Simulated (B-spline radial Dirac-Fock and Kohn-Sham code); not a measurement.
# Elastic scattering of 30 keV electrons by atomic seaborgium

Model: relativistic (Dirac) partial waves in the static field of the Dirac-Fock atom with Furness-McCarthy exchange, without polarisation or absorption potentials. Program: a B-spline atomic structure program.

| θ (°) | dσ/dΩ (a₀²/sr) | Sherman function |
| --- | --- | --- |
| 0 | 601 | 0.000 |
| 1 | 323 | 0.000 |
| 2 | 114 | 0.000 |
| 3 | 47.2 | 0.000 |
| 5 | 11.9 | 0.000 |
| 7 | 4.30 | 0.001 |
| 10 | 1.48 | 0.002 |
| 15 | 0.430 | 0.005 |
| 20 | 0.177 | 0.002 |
| 25 | 0.0921 | -0.010 |
| 30 | 0.0543 | -0.028 |
| 40 | 0.0229 | -0.041 |
| 50 | 0.0113 | 0.021 |
| 60 | 0.00619 | 0.156 |
| 70 | 0.00370 | 0.286 |
| 80 | 0.00244 | 0.290 |
| 90 | 0.00183 | 0.087 |
| 100 | 0.00162 | -0.235 |
| 110 | 0.00165 | -0.485 |
| 120 | 0.00184 | -0.574 |
| 130 | 0.00210 | -0.542 |
| 140 | 0.00238 | -0.452 |
| 150 | 0.00265 | -0.340 |
| 160 | 0.00286 | -0.225 |
| 170 | 0.00299 | -0.112 |
| 180 | 0.00303 | 0.000 |

The total elastic cross section is 2.19 a₀², the first transport cross section 0.0493 a₀² and the second, weighted with (3/2) sin²θ, 0.0867 a₀². The mean deflection is ⟨1 − cos θ⟩ = 0.0225, and 0.58 % of the collisions scatter beyond 90°.

On this grid of angles the cross section has a minimum near 100°.

Values without a named source are computed, but for edge energies of neutral atoms, which are taken from tables.
